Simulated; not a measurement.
The gradient vanishes at this geometry of NbH5.

```xyz
6

Nb    -0.2465     0.0000     0.0000
H      1.4467     0.0000     0.0000
H      0.5465     1.2902     0.8672
H     -1.1466     0.8583    -1.2770
H     -1.1466    -0.8583     1.2770
H      0.5465    -1.2902    -0.8672
```
Charge 0, spin multiplicity 1.

Problem. A frequency calculation with Hartree-Fock/def2-TZVP with def2 ECPs, restricted follows. What does it show?

Solution. First-order saddle, 282i cm⁻¹. Vibrational wavenumbers (cm⁻¹): 282i, 382, 591, 791, 837, 849 (the lowest ones). The lowest imaginary mode moves mainly H3, H6. Stepping along it and relaxing lowers the energy by 6.97 kJ/mol: the bonds are kept, in a shape that is five-coordinate with largest angles of 123° and 123° (that point against this one: H–Nb 1.74/1.79 against 1.69/1.75/1.78 Å; sorted bond angles differing by up to 26°), and the point group is then C4v (minimum).
